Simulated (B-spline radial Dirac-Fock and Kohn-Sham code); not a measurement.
## Radiative decay of the 3d3/2 hole in Fr⁺

System: Fr⁺, [Xe] 4f14 5d10 6s2 6p6, inside a Watson sphere of charge -1 and radius 1.8 Å (a model of the Madelung potential; inside it an electron's potential energy is raised by 8.0 eV).

Method: independent-particle rates on relativistic LDA orbitals of the hole state (multipoles up to L = 3, Coulomb Auger matrix elements, transition energies from Dirac-Fock). Computed with a radial finite-basis atomic code.

```
 line  multipole  energy (eV)  rate (s⁻¹)  share (%)
  Mζ2         E1       2122.6    7.37e+12       3.95
M4-N3         E1       2290.6    7.09e+11      0.380
   Mβ         E1       2873.2    1.76e+14       94.6
M4-O2         E1       2951.1    1.58e+12      0.845
M4-O3         E1       2986.7    1.51e+11     0.0811
M4-P2         E1       3119.4    2.39e+11      0.128
```

The listed lines hold 100.0 % of the radiative rate. The radiative width is 0.123 eV in the length form and 0.124 eV in the velocity form; the two differ because the transition energies are not eigenvalue differences of the potential that gave the orbitals.
